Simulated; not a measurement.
Valence configurations of Rg (all share [Rn]). Calculated with a radial shooting solver on a logarithmic mesh with Libxc functionals: Dirac Kohn-Sham, PBE, spin-unpolarised, spherical densities, point nucleus; open shells are shared between the two j in proportion to 2j + 1. Energies are relative to 5f14 6d10 7s1; eigenvalues in eV.

| valence | E (eV) | e(5f5/2) | e(5f7/2) | e(6d3/2) | e(6d5/2) | e(7p1/2) |
|---|---|---|---|---|---|---|
| 5f14 6d10 7s1 | 0.000 | -65.369 | -59.554 | -8.135 | -5.417 | - |
| 5f14 6d9.5 7s1 7p0.5 | 2.885 | -67.424 | -61.607 | -9.826 | -7.014 | -3.281 |
| 5f13 6d10 7s1 7p1 | 65.318 | -75.744 | -69.778 | -12.498 | -9.348 | -4.119 |
| 5f13.5 6d10 7s1.5 | 27.624 | -69.248 | -63.357 | -9.095 | -6.199 | - |
| 5f13 6d10 7s2 | 57.028 | -73.236 | -67.269 | -10.130 | -7.055 | - |
| 5f14 6d9 7s1 7p1 | 6.248 | -69.400 | -63.582 | -11.399 | -8.494 | -4.080 |
| 5f12 6d10 7s1 7p2 | 139.86 | -86.290 | -80.170 | -16.855 | -13.277 | -5.704 |
| 5f14 6d9 7s2 | -1.846 | -66.975 | -61.157 | -9.132 | -6.305 | - |
| 5f14 6d8 7s1 7p2 | 14.378 | -73.287 | -67.465 | -14.385 | -11.296 | -5.533 |
| 5f14 6d10 7s0.5 7p0.5 | 3.766 | -66.624 | -60.809 | -9.333 | -6.575 | -3.147 |

A standard periodic table (an extrapolation for this element) lists [Rn] 5f14 6d10 7s1 as the ground configuration; this level of theory puts 5f14 6d9 7s2 lower, by 1.846 eV. The energies are those of spherical spin-averaged densities, not of single terms.

Cost: 10 timed runs behind this took 0.31 to 0.34 s of wall time each (median 0.33 s), on one thread (processor not recorded).
